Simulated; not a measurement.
Program: an electronic-structure code.

input.yaml

```yaml
accuracy: low
crystal:
  lattice:
    - [6.69433, 0.0, 0.0]
    - [0.0, 6.69433, 0.0]
    - [0.0, 0.0, 6.69433]
  atoms:
    - { symbol: H, position: [0.51334794, 1.06221764, 0.48592867] }
    - { symbol: H, position: [0.55931251, 1.12678065, 0.55999348] }
    - { symbol: H, position: [0.75712878, 0.37686982, -0.09496529] }
    - { symbol: H, position: [0.67226832, 0.31728153, -0.04985262] }
    - { symbol: H, position: [0.77698773, 0.78352254, 0.7154137] }
    - { symbol: H, position: [0.74768073, 0.76607893, 0.83012976] }
    - { symbol: H, position: [0.03391998, 0.02605196, -0.03168953] }
    - { symbol: H, position: [-0.03276432, 0.08593581, 0.0294465] }
    - { symbol: H, position: [0.88613708, 0.76993082, 0.40440138] }
    - { symbol: H, position: [0.87273224, 0.67824325, 0.33724562] }
    - { symbol: H, position: [0.51644178, 0.89762396, 0.11640879] }
    - { symbol: H, position: [0.59802758, 0.84094455, 0.17807029] }
    - { symbol: H, position: [0.28707534, 0.44280347, 0.80698166] }
    - { symbol: H, position: [0.24629968, 0.39747391, 0.70834125] }
    - { symbol: H, position: [0.2226228, 0.65916142, 0.98124346] }
    - { symbol: H, position: [0.16614411, 0.64587691, 1.08009991] }
    - { symbol: H, position: [0.40961442, 0.46864431, 0.34356478] }
    - { symbol: H, position: [0.33692452, 0.51153701, 0.26948373] }
    - { symbol: H, position: [-0.04836121, 0.3843129, 0.46382663] }
    - { symbol: H, position: [0.03185916, 0.3588096, 0.39399012] }
basis:
  ecutwfc: 420.0
kpoints:
  mp_grid: { grid: [1, 1, 1] }
hamiltonian:
  xc: pbe
  dispersion: d3bj
scf:
  occupations: { method: fermi_dirac, width: 0.02 }
  lower_state_search: "off"
  max_iter: 94
md:
  timestep: 0.5
  n_steps: 25
  ensemble: langevin
  temperature: 350.0
  initial_velocities: maxwell_boltzmann
  seed: 154393
```

Launched with:

```bash
$ dft run input.yaml --threads 1 --pin off --max-ram 3072MiB --backend cpu --events-out ev --progress --plain --runs-dir out
```

**Question.** What happens when this is run?

**Answer.** The program refused the input.

```
Error: YAML parse error: error: line 42 column 13: unknown variant `langevin`, expected one of nve, nve_milne, nvt_langevin, nvt_nose_hoover, npt_langevin
  --> <input>:42:13
   |
40 |   timestep: 0.5
41 |   n_steps: 25
42 |   ensemble: langevin
   |             ^ unknown variant `langevin`, expected one of nve, nve_milne, nvt_langevin, nvt_nose_hoover, npt_langevin
43 |   temperature: 350.0
44 |   initial_velocities: maxwell_boltzmann
```

Timing: the PBE-D3(BJ) dynamics run behind this (20 atoms in its input) lasted 0.02 s of wall time on one thread of Arm Neoverse V1. The host was shared with other jobs. The program was a development build.
